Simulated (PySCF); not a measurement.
Intended: lithium fluoride (FLi), singlet, geometry from GFN2-xTB (such geometries of metal compounds can be far from the true shape), PySCF with BHANDHLYP/def2-SVP.

Input for PySCF:
```python
from pyscf import gto, scf, dft

mol = gto.Mole()
mol.atom = '''
    Li   -0.000000   -0.000000   -1.140433
    F     0.000000    0.000000    0.380144
'''
mol.basis = 'def2-svp'
mol.charge = 0
mol.spin = 0
mol.verbose = 4
mol.build()

mf = dft.RKS(mol)
mf = mf.define_xc_('0.5*HF + 0.5*B88, LYP', xctype='GGA')
mf.kernel()
```

The log (banner, timings and long lists left out):

```
PySCF version 2.14.0

[INPUT] verbose = 4
[INPUT] num. atoms = 2
[INPUT] num. electrons = 12
[INPUT] charge = 0
[INPUT] spin (= nelec alpha-beta = 2S) = 0
[INPUT] symmetry False subgroup None
[INPUT] Mole.unit = angstrom
[INPUT] Symbol           X                Y                Z      unit          X                Y                Z       unit  Magmom
[INPUT]  1 Li     0.000000000000   0.000000000000  -1.140433000000 AA    0.000000000000   0.000000000000  -2.155106033416 Bohr   0.0
[INPUT]  2 F      0.000000000000   0.000000000000   0.380144000000 AA    0.000000000000   0.000000000000   0.718368047897 Bohr   0.0

nuclear repulsion = 9.39629147017218
number of shells = 11
number of NR pGTOs = 40
number of NR cGTOs = 23
basis = def2-svp
ecp = {}

******** <class 'pyscf.dft.rks.RKS'> ********
method = RKS
initial guess = minao
damping factor = 0
level_shift factor = 0
DIIS = <class 'pyscf.scf.diis.CDIIS'>
diis_start_cycle = 1
diis_space = 8
diis_damp = 0
SCF conv_tol = 1e-09
SCF conv_tol_grad = None
SCF max_cycles = 50
direct_scf = True
direct_scf_tol = 1e-13
XC library pyscf.dft.libxc version 7.1.2
    S. Lehtola, C. Steigemann, M. J. T. Oliveira, and M. A. L. Marques,  SoftwareX 7, 1–5 (2018)
XC functionals = LDA,VWN
    P. A. M. Dirac,  Math. Proc. Cambridge Philos. Soc. 26, 376 (1930)
    F. Bloch,  Z. Phys. 57, 545 (1929)
    S. H. Vosko, L. Wilk, and M. Nusair,  Can. J. Phys. 58, 1200 (1980)
radial grids:
    Treutler-Ahlrichs [JCP 102, 346 (1995); DOI:10.1063/1.469408] (M4) radial grids

becke partition: Becke, JCP 88, 2547 (1988); DOI:10.1063/1.454033
pruning grids: <function nwchem_prune>
grids dens level: 3
symmetrized grids: False
atomic radii adjust function: <function treutler_atomic_radii_adjust>
small_rho_cutoff = 0
Set gradient conv threshold to 3.16228e-05
Initial guess from minao.
tot grids = 27984
init E= -101.290877803585
  HOMO = -0.115053762261685  LUMO = -0.02643109067616  gap/eV = 2.41155
cycle= 1 E= -101.367454257312  delta_E= -0.0766  |g|= 0.625  |ddm|= 1.46
  HOMO = -0.223912278093875  LUMO = -0.0181570049431805  gap/eV = 5.59889
cycle= 2 E= -101.119590004719  delta_E= 0.248  |g|= 1.33  |ddm|= 0.974
  HOMO = -0.0351664425251141  LUMO = -0.018018636076079  gap/eV = 0.46662
cycle= 3 E= -101.346444809976  delta_E= -0.227  |g|= 0.577  |ddm|= 1.36
  HOMO = -0.0437377633880311  LUMO = -0.018589700674744  gap/eV = 0.68431
cycle= 4 E= -101.387092843549  delta_E= -0.0406  |g|= 0.387  |ddm|= 0.261
  HOMO = -0.0570749920564997  LUMO = -0.017896630069429  gap/eV = 1.06610
cycle= 5 E= -101.414912576493  delta_E= -0.0278  |g|= 0.147  |ddm|= 0.238
  HOMO = -0.0755258139508692  LUMO = -0.0198879594500871  gap/eV = 1.51398
cycle= 6 E= -101.419493387995  delta_E= -0.00458  |g|= 0.00654  |ddm|= 0.165
  HOMO = -0.0748770317160954  LUMO = -0.0194436074093094  gap/eV = 1.50842
cycle= 7 E= -101.419501222132  delta_E= -7.83e-06  |g|= 0.00198  |ddm|= 0.00465
  HOMO = -0.0749871620655784  LUMO = -0.0194083774174634  gap/eV = 1.51238
cycle= 8 E= -101.419502012982  delta_E= -7.91e-07  |g|= 0.000286  |ddm|= 0.00174
  HOMO = -0.0749410090341582  LUMO = -0.0194053669654362  gap/eV = 1.51120
cycle= 9 E= -101.41950203345  delta_E= -2.05e-08  |g|= 3.76e-05  |ddm|= 0.000337
  HOMO = -0.0749310621611583  LUMO = -0.0194039293809691  gap/eV = 1.51097
cycle= 10 E= -101.419502033799  delta_E= -3.49e-10  |g|= 1.02e-05  |ddm|= 6.71e-05
  HOMO = -0.0749367192556272  LUMO = -0.019403988887372  gap/eV = 1.51112
Extra cycle  E= -101.41950203338  delta_E= 4.18e-10  |g|= 4.73e-05  |ddm|= 5.11e-05
converged SCF energy = -101.41950203338
```

Diagnose this run.

The hybrid was given through define_xc_ with an HF term. The run ends without an error, but the exact-exchange term is dropped: -101.41950 Eh against -107.29005 Eh for the correct input. Mend: mf.xc = 'bhandhlyp'.
```diff
 mf = dft.RKS(mol)
-mf = mf.define_xc_('0.5*HF + 0.5*B88, LYP', xctype='GGA')
+mf.xc = 'bhandhlyp'
 mf.kernel()
```
